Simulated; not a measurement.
Saddle point of CH₈BNO₂, closed shell (BH₃O₂ ([OH][BH][OH]) + CH₅N ([CH3][NH2]) → CH₆BNO₂ ([CH3][NH][B]([OH])[OH]) + H₂; bonds formed: H2–H5; dative contacts that become bonds: B1–N6; bonds broken: B1–H2, H5–N6), PBE0-D4/def2-TZVP structure:

| atom | x (Å) | y (Å) | z (Å) |
| --- | --- | --- | --- |
| B1 | -0.2104 | -0.7224 | 0.6043 |
| H2 | 0.3790 | -1.7387 | -0.3718 |
| O3 | 0.2157 | -1.0437 | 1.8836 |
| O4 | -1.5829 | -0.6964 | 0.3581 |
| H5 | 0.8862 | -0.8243 | -0.4569 |
| N6 | 0.7287 | 0.3816 | 0.0059 |
| C7 | 0.2081 | 1.3693 | -0.9157 |
| H8 | -0.3877 | -1.6583 | 2.3055 |
| H9 | -1.8212 | -0.6785 | -0.5685 |
| H10 | 1.3808 | 0.7436 | 0.6894 |
| H11 | -0.5095 | 2.0460 | -0.4433 |
| H12 | 1.0171 | 1.9584 | -1.3510 |
| H13 | -0.3039 | 0.8636 | -1.7397 |

Energies are electronic, without zero-point energy. Barriers and step energies count from the start structure reached by relaxing down the imaginary mode; all methods use the PBE0-D4 structures, on which another method's saddle can fall below an end. Computed with an electronic-structure code (basis: def2-TZVPP, with def2-QZVPP for the basis limit); correlated methods freeze the cores. B3LYP uses VWN-RPA correlation. Extrapolation: Hartree–Fock as exp(−7.88 √X), correlation as X^−2.97.

```csv
method,barrier (eV),step energy (eV)
SPW92,1.325,-0.217
PBE-D4,1.461,-0.430
BLYP-D4,?,-0.573
r2SCAN-D4,1.565,-0.454
B97M-V,1.614,-0.495
PBE0-D4,1.614,-0.396
B3LYP-D4,1.680,-0.530
r2SCAN0-D4,1.675,-0.422
BHLYP-D4,?,-0.494
CAM-B3LYP-D4,1.746,-0.472
wB97X-V,1.775,-0.404
wB97M-V,1.736,-0.435
B2PLYP,1.766,-0.491
PBE-QIDH,1.762,-0.369
RPA on PBE,?,-0.385
HF,2.169,-0.646
MP2,1.799,-0.403
CCSD,1.907,-0.405
CCSD(T),1.839,-0.390
```

**Question.** Fill in the withheld barriers. (To be estimated.)

**Answer.** By the calculation: BLYP-D4 1.561; BHLYP-D4 1.869; RPA on PBE 1.840 eV. Each is the energy of the saddle less that of the start structure, by the same method.

For comparison, the barrier by CCSD(T) at an estimated basis limit (MP2 extrapolated from triple and quadruple zeta, plus CCSD(T) − MP2 in triple zeta) is 1.829 eV.

T1 diagnostic: at most 0.012.

The step is the kind of exchange with an N–H group that builds nitride films in atomic layer and chemical vapour deposition.

Labels in which every atom is bracketed show which atoms are joined, not bond orders.

For scale, one of the runs: CCSD(T)/def2-TZVPP, 267 basis functions, launched by `dft run in.yaml --threads 8 --pin off --events-out ev --progress --plain --max-ram 19148MiB`. Time: 100 s of wall clock on 8 CPU threads of a Oxide Virtual Turin-like; the host was shared. Peak host memory: 7.3 GiB.
